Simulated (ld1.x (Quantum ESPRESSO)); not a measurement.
Reading a pseudo-wave (francium)

Columns: radius, all-electron u(r) and pseudo u(r) of the 7s shell (level -2.55 eV) of francium in the configuration [Rn] 6d0 7s0.75 7p0.25; LDA (PZ), scalar-relativistic, TM semilocal scheme, ld1.x (Quantum ESPRESSO) 7.5.

```json
{"r (bohr)": "0.210", "all-electron": "-0.0510", "pseudo": "0.0076"}
{"r (bohr)": "0.420", "all-electron": "0.0316", "pseudo": "0.0157"}
{"r (bohr)": "0.630", "all-electron": "0.1352", "pseudo": "0.0247"}
{"r (bohr)": "0.840", "all-electron": "0.0151", "pseudo": "0.0352"}
{"r (bohr)": "1.050", "all-electron": "-0.1325", "pseudo": "0.0477"}
{"r (bohr)": "1.260", "all-electron": "-0.2129", "pseudo": "0.0630"}
{"r (bohr)": "1.470", "all-electron": "-0.2191", "pseudo": "0.0817"}
{"r (bohr)": "1.680", "all-electron": "-0.1722", "pseudo": "0.1044"}
{"r (bohr)": "1.890", "all-electron": "-0.0952", "pseudo": "0.1318"}
{"r (bohr)": "2.100", "all-electron": "-0.0058", "pseudo": "0.1641"}
{"r (bohr)": "2.310", "all-electron": "0.0846", "pseudo": "0.2010"}
{"r (bohr)": "2.520", "all-electron": "0.1690", "pseudo": "0.2417"}
{"r (bohr)": "2.730", "all-electron": "0.2439", "pseudo": "0.2848"}
{"r (bohr)": "2.940", "all-electron": "0.3078", "pseudo": "0.3279"}
{"r (bohr)": "3.150", "all-electron": "0.3603", "pseudo": "0.3687"}
{"r (bohr)": "3.360", "all-electron": "0.4021", "pseudo": "0.4048"}
{"r (bohr)": "3.570", "all-electron": "0.4340", "pseudo": "0.4347"}
{"r (bohr)": "3.780", "all-electron": "0.4572", "pseudo": "0.4573"}
{"r (bohr)": "3.990", "all-electron": "0.4729", "pseudo": "0.4729"}
{"r (bohr)": "4.200", "all-electron": "0.4820", "pseudo": "0.4820"}
{"r (bohr)": "4.410", "all-electron": "0.4857", "pseudo": "0.4857"}
{"r (bohr)": "4.620", "all-electron": "0.4848", "pseudo": "0.4848"}
{"r (bohr)": "4.830", "all-electron": "0.4801", "pseudo": "0.4801"}
{"r (bohr)": "5.040", "all-electron": "0.4723", "pseudo": "0.4723"}
{"r (bohr)": "5.250", "all-electron": "0.4619", "pseudo": "0.4619"}
{"r (bohr)": "5.460", "all-electron": "0.4496", "pseudo": "0.4496"}
```

(1) How many radial nodes do the two functions have?

(2) At about which radius was the pseudo-wave matched?

(3) Is the pseudo-wave norm-conserving?

## Answers

(1) The all-electron 7s function has n − l − 1 = 6 (the table is too coarse to show those close to the nucleus); the pseudo-wave has 0, since the states of the same l below it are removed with the core.

(2) 4.20 bohr. The columns agree to 0.0005 from 3.78 bohr on; several derivatives are matched, so the curves merge somewhat inside the radius.

(3) Yes: the TM semilocal scheme keeps the norm inside the radius equal to the all-electron one, which fixes the energy derivative of the logarithmic derivative at the level.

Cost: the calculation behind this took 2 s of wall time on one thread (processor not recorded).
